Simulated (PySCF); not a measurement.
Al(H)2(NEtMe), SMILES C([N]([AlH2])C)C (C3H10AlN) (GFN2-xTB optimised geometry):

```
15

Al    -1.255     0.007     0.000
H     -2.022     1.344     0.000
H     -2.037    -1.322    -0.006
N      0.540     0.007     0.000
C      1.350    -1.199    -0.022
C      1.290     1.249     0.043
C      1.982     1.504     1.384
H      1.938    -1.319     0.893
H      2.037    -1.198    -0.877
H      0.679    -2.057    -0.113
H      2.036     1.271    -0.763
H      0.566     2.057    -0.137
H      2.769     0.775     1.562
H      2.425     2.496     1.392
H      1.254     1.435     2.190
```

Method: PBE0/def2-TZVP (PySCF 2.14.0).

Problem. What are the frontier orbital energies and the dipole moment?

Solution. HOMO-2 -8.91 eV, HOMO-1 -8.29 eV, HOMO -6.41 eV, LUMO -0.75 eV, LUMO+1 0.76 eV; dipole moment 1.17 D.

On the same geometry PBE/def2-TZVP in PySCF 2.14.0 gives HOMO-2 -7.56 eV, HOMO-1 -6.97 eV, HOMO -5.23 eV, LUMO -1.49 eV, LUMO+1 -0.05 eV; dipole moment 1.33 D.

Meta-Löwdin charges at PBE0/def2-TZVP: Al1 0.53, H2 -0.15, H3 -0.15, N4 -0.41, C5 -0.23, C6 -0.09, C7 -0.36, H8 0.10, H9 0.10, H10 0.12, H11 0.10, H12 0.11, H13 0.11, H14 0.12, H15 0.11.
